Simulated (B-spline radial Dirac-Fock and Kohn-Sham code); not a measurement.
**Energy-loss ionisation edge M4 (3d3/2) of Kr**

System: atomic krypton in the configuration [Ar] 3d10 4s2 4p6. These are calculated numbers from a radial atomic solver; the model is the first Born approximation with generalised oscillator strengths from a Dirac-Hartree-Slater potential (longitudinal and transverse terms; continuum final states only, so no white lines or fine structure). The edge is taken at 95.00 eV (tabulated value).

Edge shape dσ/dE in barn per eV:

```
E − edge (eV)  60 kV, 100 mrad  200 kV, 100 mrad  300 kV, 20 mrad
            1              265               122             98.0
            3              309               140              112
            6              344               155              122
           10              356               161              128
           15              387               178              143
           20              460               216              175
           30              673               322              266
           40              835               402              334
           50              908               439              365
           65              931               451              375
           80              901               437              363
          100              807               392              324
          125              662               321              264
          150              535               259              211
          200              349               169              134
          250              231               111             85.5
          300              159              76.2             56.2
```

For the first setting the maximum lies 65 eV above the edge, a delayed edge: the centrifugal barrier keeps slow electrons of high angular momentum away from the core. The intensity 300 eV above the edge is 17 % of the maximum.
